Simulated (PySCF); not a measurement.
PySCF input file for C3H10O2Si, SMILES CCO[Si@@H](C)O, PBE/def2-TZVP. The structure is a stationary point at PBE0-D3(BJ)/def2-SVP. The structure was generated by enumeration; whether it is a known compound was not checked. The values are those of a single conformer.

```python
import numpy as np
from pyscf import gto, scf, dft, lo
from pyscf.data import radii
from pyscf.prop.polarizability import rks as pol

mol = gto.M(
    atom='''
    C     2.93138861   -0.07338640   -0.68171364
    C     1.51867123    0.42770580   -0.87296002
    O     0.65641928   -0.23600550    0.01506729
    Si   -0.88510621    0.25859883    0.40652992
    C    -2.11633479   -0.13592339   -0.92528418
    O    -1.34404941   -0.58725551    1.75484606
    H     3.62142802    0.42204959   -1.38136609
    H     3.27357557    0.12325968    0.34536731
    H     2.97823884   -1.15899858   -0.85355907
    H     1.48134535    1.52354956   -0.70958384
    H     1.19782828    0.25411956   -1.91871924
    H    -0.81734109    1.73337192    0.67034310
    H    -3.13045400    0.17340242   -0.62930644
    H    -1.86171240    0.38263936   -1.86280104
    H    -2.12916638   -1.21915658   -1.12066098
    H    -0.72356442   -0.57890851    2.48930779
    ''',
    basis='def2-TZVP',
    charge=0,
    spin=0,
    max_memory=1600,
    verbose=4,
)
mf = dft.RKS(mol, xc='pbe').density_fit(auxbasis='def2-universal-jkfit')
mf.grids.level = 3
mf.conv_tol = 1e-10
mf.max_cycle = 100
mf.kernel()
mf.analyze()

dm = mf.make_rdm1()
dma, dmb = (dm[0], dm[1]) if dm.ndim == 3 else (dm / 2, dm / 2)
S, Zs, sl = mol.intor('int1e_ovlp'), mol.atom_charges(), mol.aoslice_by_atom()[:, 2:]
def atom_sum(d, blocks=sl):
    return np.array([d[p0:p1].sum() for p0, p1 in blocks])
pop = {'Mulliken': (atom_sum(np.diag(dma @ S)), atom_sum(np.diag(dmb @ S)))}
for name, c in (('lowdin', lo.orth_ao(mol, 'lowdin', pre_orth_ao=None)), ('meta_lowdin', lo.orth_ao(mol, 'meta_lowdin'))):
    c = S @ c
    pop[name] = (atom_sum(np.diag(c.T @ dma @ c)), atom_sum(np.diag(c.T @ dmb @ c)))
orbo = mf.mo_coeff[:, mf.mo_occ > 0]
c = S @ lo.vec_lowdin(lo.iao.iao(mol, orbo), S)
ref = lo.iao.reference_mol(mol).aoslice_by_atom()[:, 2:]
pop['IAO'] = (atom_sum(np.diag(c.T @ dma @ c), ref), atom_sum(np.diag(c.T @ dmb @ c), ref))
for name, (a, b) in pop.items():
    print(name, 'charges', (Zs - a - b).round(4), 'spin', (a - b).round(4))
PS, RS = (dma + dmb) @ S, (dma - dmb) @ S
mayer = np.array([[(PS[a:b, c:d] * PS[c:d, a:b].T + RS[a:b, c:d] * RS[c:d, a:b].T).sum() for c, d in sl] for a, b in sl])
c = S @ lo.orth_ao(mol, 'lowdin', pre_orth_ao=None)
wa, wb = c.T @ dma @ c, c.T @ dmb @ c
wiberg = np.array([[2 * (wa[a:b, e:f]**2 + wb[a:b, e:f]**2).sum() for e, f in sl] for a, b in sl])
for i in range(mol.natm):
    for j in range(i):
        if max(mayer[i, j], wiberg[i, j]) > 0.1:
            print(f'bond order {mol.atom_symbol(j)}{j + 1}-{mol.atom_symbol(i)}{i + 1}: Mayer {mayer[i, j]:.3f}, Wiberg (Lowdin) {wiberg[i, j]:.3f}')
# multipoles about the centre of nuclear charge
Zn = np.array([gto.charge(mol.atom_pure_symbol(i)) for i in range(mol.natm)])
O = Zn @ mol.atom_coords() / Zn.sum()
R = mol.atom_coords() - O
with mol.with_common_orig(O):
    r, rr = mol.intor('int1e_r'), mol.intor('int1e_rr').reshape(3, 3, mol.nao, mol.nao)
dip = (Zs @ R - np.einsum('xij,ij->x', r, dma + dmb)) * 2.541746473
q2 = np.einsum('a,ax,ay->xy', Zs, R, R) - np.einsum('xyij,ij->xy', rr, dma + dmb)
quad = (1.5 * q2 - 0.5 * np.trace(q2) * np.eye(3)) * 1.3450342
print('dipole / D', dip.round(4), 'traceless quadrupole (Buckingham) / D A', quad.round(4))
# charges fitted to the electrostatic potential on shells of 1.4 to 2.0 van der Waals radii
rv = radii.VDW[Zn]
leb = dft.LebedevGrid.MakeAngularGrid(50)[:, :3]
pts = np.vstack([p for s in (1.4, 1.6, 1.8, 2.0) for i in range(mol.natm) for p in [mol.atom_coord(i) + s * rv[i] * leb]
                 for p in [p[(np.linalg.norm(p[:, None] - mol.atom_coords(), axis=2) >= s * rv - 1e-6).all(1)]]])
A = 1 / np.linalg.norm(pts[:, None] - mol.atom_coords(), axis=2)
V = A @ Zs - np.hstack([np.einsum('gij,ij->g', mol.intor('int1e_grids', grids=p), dma + dmb) for p in np.array_split(pts, 40)])
n = mol.natm
esp = np.linalg.solve(np.block([[A.T @ A, np.ones((n, 1))], [np.ones((1, n)), np.zeros((1, 1))]]), np.r_[A.T @ V, mol.charge])[:n]
print('ESP charges', esp.round(4))
p = pol.Polarizability(mf)
p.max_cycle_cphf = 60
try:
    alpha = p.polarizability()
except RuntimeError as err:
    print('polarisability failed:', err)
```

Log of the run:

```
PySCF version 2.14.0

[INPUT] verbose = 4
[INPUT] num. atoms = 16
[INPUT] num. electrons = 58
[INPUT] charge = 0
[INPUT] spin (= nelec alpha-beta = 2S) = 0
[INPUT] symmetry False subgroup None
[INPUT] Mole.unit = angstrom
[INPUT] Symbol           X                Y                Z      unit          X                Y                Z       unit  Magmom
[INPUT]  1 C      2.931388610000  -0.073386400000  -0.681713640000 AA    5.539521637569  -0.138680197268  -1.288252074980 Bohr   0.0
[INPUT]  2 C      1.518671230000   0.427705800000  -0.872960020000 AA    2.869872697956   0.808246823888  -1.649655355495 Bohr   0.0
[INPUT]  3 O      0.656419280000  -0.236005500000   0.015067290000 AA    1.240452662084  -0.445985758891   0.028473051539 Bohr   0.0
[INPUT]  4 Si    -0.885106210000   0.258598830000   0.406529920000 AA   -1.672608328052   0.488680964833   0.768230210241 Bohr   0.0
[INPUT]  5 C     -2.116334790000  -0.135923390000  -0.925284180000 AA   -3.999293140989  -0.256857981022  -1.748533687593 Bohr   0.0
[INPUT]  6 O     -1.344049410000  -0.587255510000   1.754846060000 AA   -2.539885282783  -1.109752079042   3.316178444172 Bohr   0.0
[INPUT]  7 H      3.621428020000   0.422049590000  -1.381366090000 AA    6.843507137626   0.797558136085  -2.610403587861 Bohr   0.0
[INPUT]  8 H      3.273575570000   0.123259680000   0.345367310000 AA    6.186161275367   0.232927037402   0.652649628278 Bohr   0.0
[INPUT]  9 H      2.978238840000  -1.158998580000  -0.853559070000 AA    5.628055741142  -2.190189894960  -1.612992873438 Bohr   0.0
[INPUT] 10 H      1.481345350000   1.523549560000  -0.709583840000 AA    2.799337007398   2.879091405602  -1.340919120017 Bohr   0.0
[INPUT] 11 H      1.197828280000   0.254119560000  -1.918719240000 AA    2.263567393459   0.480216371295  -3.625853873534 Bohr   0.0
[INPUT] 12 H     -0.817341090000   1.733371920000   0.670343100000 AA   -1.544550810453   3.275598200812   1.266764868492 Bohr   0.0
[...]
pop of  0 C 4px           0.00039
pop of  0 C 4py           0.00029
pop of  0 C 4pz           0.00024
pop of  0 C 3dxy          0.00052
pop of  0 C 3dyz          0.00063
pop of  0 C 3dz^2         0.00101
pop of  0 C 3dxz          0.00065
pop of  0 C 3dx2-y2       0.00093
pop of  0 C 4dxy          0.00018
pop of  0 C 4dyz          0.00004
pop of  0 C 4dz^2         0.00017
pop of  0 C 4dxz          0.00032
pop of  0 C 4dx2-y2       0.00025
pop of  0 C 4f-3          0.00073
pop of  0 C 4f-2          0.00006
pop of  0 C 4f-1          0.00028
pop of  0 C 4f+0          0.00045
pop of  0 C 4f+1          0.00057
pop of  0 C 4f+2          0.00003
pop of  0 C 4f+3          0.00010
pop of  1 C 1s            1.99986
pop of  1 C 2s            0.98798
pop of  1 C 3s            0.00306
pop of  1 C 4s            0.00071
pop of  1 C 5s            0.00007
pop of  1 C 2px           0.93973
pop of  1 C 2py           1.04306
pop of  1 C 2pz           0.98975
pop of  1 C 3px           0.00293
pop of  1 C 3py           0.00431
pop of  1 C 3pz           0.00396
pop of  1 C 4px           0.00073
pop of  1 C 4py           0.00044
pop of  1 C 4pz           0.00051
pop of  1 C 3dxy          0.00149
pop of  1 C 3dyz          0.00146
pop of  1 C 3dz^2         0.00278
pop of  1 C 3dxz          0.00161
pop of  1 C 3dx2-y2       0.00195
pop of  1 C 4dxy          0.00021
pop of  1 C 4dyz          0.00007
pop of  1 C 4dz^2         0.00010
pop of  1 C 4dxz          0.00021
pop of  1 C 4dx2-y2       0.00029
pop of  1 C 4f-3          0.00058
pop of  1 C 4f-2          0.00007
pop of  1 C 4f-1          0.00025
pop of  1 C 4f+0          0.00050
pop of  1 C 4f+1          0.00039
pop of  1 C 4f+2          0.00006
pop of  1 C 4f+3          0.00011
pop of  2 O 1s            1.99993
pop of  2 O 2s            1.62144
pop of  2 O 3s            0.00380
pop of  2 O 4s            0.00088
pop of  2 O 5s            0.00012
pop of  2 O 2px           1.53419
pop of  2 O 2py           1.75186
pop of  2 O 2pz           1.66137
pop of  2 O 3px           0.00340
pop of  2 O 3py           0.00546
pop of  2 O 3pz           0.00529
pop of  2 O 4px           0.00111
pop of  2 O 4py           0.00039
pop of  2 O 4pz           0.00024
pop of  2 O 3dxy          0.00250
pop of  2 O 3dyz          0.00197
pop of  2 O 3dz^2         0.00123
pop of  2 O 3dxz          0.00148
pop of  2 O 3dx2-y2       0.00203
pop of  2 O 4dxy          0.00034
pop of  2 O 4dyz          0.00017
pop of  2 O 4dz^2         0.00016
pop of  2 O 4dxz          0.00022
pop of  2 O 4dx2-y2       0.00027
pop of  2 O 4f-3          0.00017
pop of  2 O 4f-2          0.00019
pop of  2 O 4f-1          0.00003
pop of  2 O 4f+0          0.00010
pop of  2 O 4f+1          0.00023
pop of  2 O 4f+2          0.00019
pop of  2 O 4f+3          0.00013
pop of  3 Si 1s           1.99998
pop of  3 Si 2s           1.99957
pop of  3 Si 3s           0.92169
pop of  3 Si 4s           0.00536
pop of  3 Si 5s           0.00047
pop of  3 Si 2px          1.99979
pop of  3 Si 2py          1.99979
pop of  3 Si 2pz          1.99979
pop of  3 Si 3px          0.52897
pop of  3 Si 3py          0.72196
pop of  3 Si 3pz          0.55905
pop of  3 Si 4px          0.01018
pop of  3 Si 4py          0.01095
pop of  3 Si 4pz          0.00751
pop of  3 Si 5px          0.00203
pop of  3 Si 5py          0.00114
pop of  3 Si 5pz          0.00196
pop of  3 Si 6px          0.00023
pop of  3 Si 6py          0.00013
pop of  3 Si 6pz          0.00021
pop of  3 Si 3dxy         0.00732
pop of  3 Si 3dyz         0.00918
pop of  3 Si 3dz^2        0.01114
pop of  3 Si 3dxz         0.01486
pop of  3 Si 3dx2-y2      0.01410
pop of  3 Si 4dxy         0.00172
pop of  3 Si 4dyz         0.00185
pop of  3 Si 4dz^2        0.00268
pop of  3 Si 4dxz         0.00337
pop of  3 Si 4dx2-y2      0.00419
pop of  3 Si 4f-3         0.00063
pop of  3 Si 4f-2         0.00020
pop of  3 Si 4f-1         0.00051
pop of  3 Si 4f+0         0.00058
pop of  3 Si 4f+1         0.00078
pop of  3 Si 4f+2         0.00109
pop of  3 Si 4f+3         0.00037
pop of  4 C 1s            1.99985
pop of  4 C 2s            1.08970
pop of  4 C 3s            0.00184
pop of  4 C 4s            0.00339
pop of  4 C 5s            0.00030
pop of  4 C 2px           1.18634
pop of  4 C 2py           1.14646
pop of  4 C 2pz           1.19307
pop of  4 C 3px           0.00171
pop of  4 C 3py           0.00174
pop of  4 C 3pz           0.00232
pop of  4 C 4px           0.00046
pop of  4 C 4py           0.00029
pop of  4 C 4pz           0.00066
pop of  4 C 3dxy          0.00065
pop of  4 C 3dyz          0.00072
pop of  4 C 3dz^2         0.00067
pop of  4 C 3dxz          0.00137
pop of  4 C 3dx2-y2       0.00093
pop of  4 C 4dxy          0.00017
pop of  4 C 4dyz          0.00027
pop of  4 C 4dz^2         0.00051
pop of  4 C 4dxz          0.00010
pop of  4 C 4dx2-y2       0.00046
pop of  4 C 4f-3          0.00059
pop of  4 C 4f-2          0.00007
pop of  4 C 4f-1          0.00049
pop of  4 C 4f+0          0.00010
pop of  4 C 4f+1          0.00051
pop of  4 C 4f+2          0.00060
pop of  4 C 4f+3          0.00009
pop of  5 O 1s            1.99993
pop of  5 O 2s            1.63906
pop of  5 O 3s            0.00291
pop of  5 O 4s            0.00115
pop of  5 O 5s            0.00010
pop of  5 O 2px           1.72083
pop of  5 O 2py           1.82931
pop of  5 O 2pz           1.50603
pop of  5 O 3px           0.00370
pop of  5 O 3py           0.00578
pop of  5 O 3pz           0.00448
pop of  5 O 4px           0.00053
pop of  5 O 4py           0.00044
pop of  5 O 4pz           0.00060
pop of  5 O 3dxy          0.00249
pop of  5 O 3dyz          0.00190
pop of  5 O 3dz^2         0.00107
pop of  5 O 3dxz          0.00363
pop of  5 O 3dx2-y2       0.00282
pop of  5 O 4dxy          0.00029
pop of  5 O 4dyz          0.00033
pop of  5 O 4dz^2         0.00020
pop of  5 O 4dxz          0.00022
pop of  5 O 4dx2-y2       0.00027
pop of  5 O 4f-3          0.00002
pop of  5 O 4f-2          0.00009
pop of  5 O 4f-1          0.00023
pop of  5 O 4f+0          0.00015
pop of  5 O 4f+1          0.00040
pop of  5 O 4f+2          0.00026
pop of  5 O 4f+3          0.00003
pop of  6 H 1s            0.87578
pop of  6 H 2s            0.00365
pop of  6 H 3s            0.00230
pop of  6 H 2px           0.00033
pop of  6 H 2py           0.00014
pop of  6 H 2pz           0.00026
pop of  7 H 1s            0.87542
pop of  7 H 2s            0.00426
pop of  7 H 3s            0.00243
pop of  7 H 2px           0.00010
pop of  7 H 2py           0.00005
pop of  7 H 2pz           0.00051
pop of  8 H 1s            0.87269
pop of  8 H 2s            0.00429
pop of  8 H 3s            0.00246
pop of  8 H 2px           0.00005
pop of  8 H 2py           0.00057
pop of  8 H 2pz           0.00004
pop of  9 H 1s            0.90085
pop of  9 H 2s            0.00418
pop of  9 H 3s            0.00265
pop of  9 H 2px           0.00023
pop of  9 H 2py           0.00072
pop of  9 H 2pz           0.00018
pop of  10 H 1s           0.89887
pop of  10 H 2s           0.00407
pop of  10 H 3s           0.00263
pop of  10 H 2px          0.00033
pop of  10 H 2py          0.00017
pop of  10 H 2pz          0.00064
pop of  11 H 1s           1.14484
pop of  11 H 2s           0.00352
pop of  11 H 3s           0.00192
pop of  11 H 2px          0.00025
pop of  11 H 2py          0.00385
pop of  11 H 2pz          0.00045
pop of  12 H 1s           0.85217
pop of  12 H 2s           0.00355
pop of  12 H 3s           0.00236
pop of  12 H 2px          0.00049
pop of  12 H 2py          0.00007
pop of  12 H 2pz          0.00014
pop of  13 H 1s           0.85952
pop of  13 H 2s           0.00332
pop of  13 H 3s           0.00228
pop of  13 H 2px          0.00010
pop of  13 H 2py          0.00014
pop of  13 H 2pz          0.00046
pop of  14 H 1s           0.85357
pop of  14 H 2s           0.00414
pop of  14 H 3s           0.00243
pop of  14 H 2px          0.00006
pop of  14 H 2py          0.00049
pop of  14 H 2pz          0.00008
pop of  15 H 1s           0.63356
pop of  15 H 2s           0.00696
pop of  15 H 3s           0.00619
pop of  15 H 2px          0.00131
pop of  15 H 2py          0.00158
pop of  15 H 2pz          0.00080
 [note: PySCF takes these on meta-Lowdin orbitals]
 ** Mulliken atomic charges  **
charge of    0C =     -0.34736
charge of    1C =      0.01076
charge of    2O =     -0.60093
charge of    3Si =      1.15466
charge of    4C =     -0.63643
charge of    5O =     -0.72924
charge of    6H =      0.11755
charge of    7H =      0.11722
charge of    8H =      0.11989
charge of    9H =      0.09120
charge of   10H =      0.09328
charge of   11H =     -0.15483
charge of   12H =      0.14123
charge of   13H =      0.13417
charge of   14H =      0.13922
charge of   15H =      0.34961
Dipole moment(X, Y, Z, Debye):  0.88159,  0.70658, -0.48855
Mulliken charges [-0.3177 -0.0523 -0.2875  0.4791 -0.4628 -0.4854  0.1061  0.11    0.1157
  0.0857  0.0873 -0.0866  0.1357  0.1271  0.1379  0.3078] spin [0. 0. 0. 0. 0. 0. 0. 0. 0. 0. 0. 0. 0. 0. 0. 0.]
lowdin charges [-0.3227 -0.3875  0.1101 -0.0051 -0.4455 -0.0929  0.125   0.1226  0.1243
  0.1183  0.1189 -0.0471  0.1364  0.1333  0.1372  0.1746] spin [0. 0. 0. 0. 0. 0. 0. 0. 0. 0. 0. 0. 0. 0. 0. 0.]
meta_lowdin charges [-0.3474  0.0108 -0.6009  1.1547 -0.6364 -0.7292  0.1175  0.1172  0.1199
  0.0912  0.0933 -0.1548  0.1412  0.1342  0.1392  0.3496] spin [0. 0. 0. 0. 0. 0. 0. 0. 0. 0. 0. 0. 0. 0. 0. 0.]
IAO charges [-0.433  -0.0455 -0.6327  1.3046 -0.7747 -0.7774  0.1458  0.147   0.1498
  0.1184  0.121  -0.1904  0.1697  0.1618  0.1681  0.3676] spin [0. 0. 0. 0. 0. 0. 0. 0. 0. 0. 0. 0. 0. 0. 0. 0.]
bond order C1-C2: Mayer 1.028, Wiberg (Lowdin) 1.341
bond order C1-O3: Mayer -0.025, Wiberg (Lowdin) 0.129
bond order C2-O3: Mayer 0.989, Wiberg (Lowdin) 1.498
bond order C2-Si4: Mayer 0.050, Wiberg (Lowdin) 0.198
bond order O3-Si4: Mayer 1.147, Wiberg (Lowdin) 1.515
bond order Si4-C5: Mayer 1.005, Wiberg (Lowdin) 1.222
bond order Si4-O6: Mayer 1.261, Wiberg (Lowdin) 1.686
bond order C1-H7: Mayer 0.955, Wiberg (Lowdin) 0.899
bond order C1-H8: Mayer 0.965, Wiberg (Lowdin) 0.902
bond order C1-H9: Mayer 0.965, Wiberg (Lowdin) 0.902
bond order C2-H10: Mayer 0.946, Wiberg (Lowdin) 0.868
bond order C2-H11: Mayer 0.946, Wiberg (Lowdin) 0.874
bond order Si4-H12: Mayer 0.907, Wiberg (Lowdin) 0.886
bond order C5-H13: Mayer 0.942, Wiberg (Lowdin) 0.895
bond order C5-H14: Mayer 0.943, Wiberg (Lowdin) 0.896
bond order C5-H15: Mayer 0.942, Wiberg (Lowdin) 0.894
bond order Si4-H16: Mayer 0.033, Wiberg (Lowdin) 0.111
bond order O6-H16: Mayer 0.883, Wiberg (Lowdin) 1.019
dipole / D [ 0.8816  0.7066 -0.4885] traceless quadrupole (Buckingham) / D A [[-1.4576 -0.1704  2.4881]
 [-0.1704 -3.5786 -0.2867]
 [ 2.4881 -0.2867  5.0361]]
ESP charges [-0.5414  0.3661 -0.4475  0.7842 -0.6873 -0.6404  0.1288  0.1436  0.1475
 -0.0228  0.0015 -0.175   0.1913  0.1513  0.2002  0.4   ]
Isotropic polarizability 71.8926390181
Polarizability anisotropy 15.4294552662
 [note: both in bohr^3; PySCF takes this anisotropy from the diagonal elements only, so it depends on the axes and lies below the full tensor's]
```

The calculation finished and met its thresholds.

Cost: roughly 5 core-minutes.
